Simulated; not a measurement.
Charge is removed step by step from the 6s1/2 level of Lr+, starting from [Rn] 5f14 7s2. Method: Dirac Kohn-Sham, LDA (Slater exchange, Perdew-Wang correlation), spin-unpolarised, spherical densities, finite nucleus; Fermi nuclear charge, rms radius 5.95 fm (estimated from 0.836 A^(1/3) + 0.57 fm); computed with a radial shooting solver on a logarithmic mesh with Libxc functionals.

removed (e),E - E(0) (eV),eigenvalue (eV),E minus straight line (eV)
0,0.000,-78.462,0.000
0.25,20.049,-81.946,-1.340
0.5,40.979,-85.508,-1.799
0.75,62.809,-89.143,-1.358
1,85.556,-92.844,0.000

Removing the whole electron costs 85.556 eV by Delta-SCF, against 78.462 eV from minus the eigenvalue at the starting occupation. Slater's transition state (half an electron removed) gives 85.508 eV. Integrating minus the eigenvalue over the occupation (Janak's theorem) gives 85.556 eV. The mean slope of the eigenvalue, de/dn, is 14.4 eV per electron.

Run times: 5 timed runs behind this needed 0.18 to 0.19 s of wall time each (median 0.18 s), on one thread (processor not recorded).
